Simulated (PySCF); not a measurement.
Substituent chemical shifts

Parent skeleton `[CH2:1]1[CH2:2][O:3][SiH2:4][O:5][CH2:6]1`; one hydrogen on atom 4 is replaced by X. Hydrogens on one atom are averaged.

[PySCF 2.14.0 with density-fitted response routines: shieldings: GIAO PBE0/pcSseg-1; GFN2-xTB structure; one conformer; no solvent model; equivalent nuclei averaged; non-relativistic]

Scale: TMS for $^{13}$C (186.93 ppm) and $^{29}$Si (349.16 ppm) and $^{1}$H (31.72 ppm); H2O for $^{17}$O (336.08 ppm) (reference shieldings calculated alike).

Parent (X = H): C1 36.7, C2/C6 67.1, O3/O5 34.3, Si4 -32.7, H(C1) 1.78, H(C2)/H(C6) 4.39, H(Si4) 4.98 ppm. Effects are Δδ = δ(X) − δ(H), positive for deshielding.

Known members:
```json
{"X": "OSiH3", "C1": "-1.2", "C2/C6": "+1.5", "O3/O5": "+26.6", "Si4": "-39.3", "H(C1)": "-0.08", "H(C2)/H(C6)": "+0.11", "H(Si4)": "-0.60"}
{"X": "CH2NH2", "C1": "-0.4", "C2/C6": "+0.1", "O3/O5": "+14.2", "Si4": "+14.8", "H(C1)": "-0.06", "H(C2)/H(C6)": "-0.09", "H(Si4)": "+0.06"}
```

Four more derivatives gave (Δδ, ppm):
| compound | C1 | C2/C6 | O3/O5 | Si4 | H(C1) | H(C2)/H(C6) | H(Si4) |
| --- | --- | --- | --- | --- | --- | --- | --- |
| 1 | -0.5 | +0.3 | +16.8 | -14.4 | +0.17 | +0.04 | -0.13 |
| 2 | -0.9 | +1.1 | +11.1 | +10.2 | +0.00 | +0.07 | +0.37 |
| 3 | -0.3 | +0.3 | +11.9 | -22.0 | +0.01 | -0.02 | -0.12 |
| 4 | -0.7 | +0.0 | +15.3 | +8.1 | -0.04 | -0.09 | -0.04 |

**Question.** Their substituents are CH2Cl, CH2SiH3, N=CH2, propynyl. Which is which?

**Answer.** 1: X = N=CH2 (C=N[SiH]1OCCCO1); 2: X = CH2SiH3 ([SiH3]C[SiH]1OCCCO1); 3: X = propynyl (CC#C[SiH]1OCCCO1); 4: X = CH2Cl (ClC[SiH]1OCCCO1).

Experimental scales use liquid or dissolved standards, which lie at an offset from isolated H2O (liquid H2O: subtract about 36 ppm).

Time and hardware: 7 timed runs behind this (PBE0/pcSseg-1 NMR shielding; inputs of 14 to 20 atoms) took 16 to 69 s of wall time each (median 53 s), on one thread of various Arm Neoverse processors. The hosts were shared with other jobs, which can slow a run.
